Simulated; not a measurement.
Q: Method: scalar-relativistic Kohn-Sham, r2SCAN, spin-unpolarised, spherical densities, finite nucleus; meta-GGA in the generalised Kohn-Sham scheme; Fermi nuclear charge, rms radius of each element as measured or else 0.836 A^(1/3) + 0.57 fm; computed with a radial shooting solver on a logarithmic mesh with Libxc functionals. Each species is in its NIST ground configuration. Rank Cr, Sg, W, Mo by mean radius of the outermost orbital (bohr), largest first.

A: Mo 3.61, Cr 3.46, W 3.18, Sg 3.00.

Timing: 8 timed runs behind this took 0.1 to 0.23 s of wall time each (median 0.16 s), on one thread (processor not recorded).
